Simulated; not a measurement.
The numbers below are computed, except where a source is named.
Species: Rb4+. Configuration: [Ar] 3d10 4s1 4p3 5p1 (not the ground configuration).

Code: a radial shooting solver on a logarithmic mesh with Libxc functionals. Model: Dirac Kohn-Sham, PBEsol, spin-unpolarised, spherical densities, point nucleus; open shells fill j = l - 1/2 first.

Energy parts (Ry):
part                        energy
total                  -5945.98870
kinetic                 6115.43255
electron-nucleus      -14216.86270
Hartree                 2349.32218
exchange-correlation    -193.88074

Orbitals (lengths in bohr, moments of r in powers of bohr; r(90%) holds 90 % of the orbital's charge):
| orbital | occ. | eigenvalue (Ry) | r(90%) | <r^4> | <r^2> | small-component weight |
|---|---|---|---|---|---|---|
| 1s1/2 | 2 | -1108.458 | 0.0721 | 0.00001236 | 0.002189 | 1.80e-02 |
| 2s1/2 | 2 | -152.0466 | 0.275 | 0.002402 | 0.03726 | 3.61e-03 |
| 2p1/2 | 2 | -138.3746 | 0.249 | 0.001633 | 0.02847 | 3.61e-03 |
| 2p3/2 | 4 | -133.9102 | 0.255 | 0.001783 | 0.02989 | 3.51e-03 |
| 3s1/2 | 2 | -26.40229 | 0.757 | 0.1404 | 0.2988 | 8.99e-04 |
| 3p1/2 | 2 | -21.50069 | 0.777 | 0.1549 | 0.3048 | 8.48e-04 |
| 3p3/2 | 4 | -20.82679 | 0.792 | 0.1674 | 0.3171 | 8.23e-04 |
| 3d3/2 | 4 | -12.23697 | 0.844 | 0.2208 | 0.3290 | 7.08e-04 |
| 3d5/2 | 6 | -12.12180 | 0.849 | 0.2267 | 0.3335 | 7.01e-04 |
| 4s1/2 | 1 | -6.25795 | 1.93 | 5.947 | 2.007 | 1.92e-04 |
| 4p1/2 | 2 | -4.95971 | 2.13 | 8.834 | 2.417 | 1.63e-04 |
| 4p3/2 | 1 | -4.86567 | 2.16 | 9.379 | 2.492 | 1.59e-04 |
| 5p1/2 | 1 | -2.04430 | 4.53 | 184.0 | 11.53 | 5.12e-05 |
| 5p3/2 | 0 | -2.02063 | 4.57 | 191.8 | 11.77 | 5.05e-05 |

The highest occupied level is 5p1/2 at -27.814 eV. Summed over all electrons, <r^2> = 26.91 bohr^2, which gives a Langevin (diamagnetic) susceptibility term of -21.3 x 10^-6 cm^3/mol.

Cost: the calculation behind this took 0.11 s of wall time on one thread (processor not recorded).
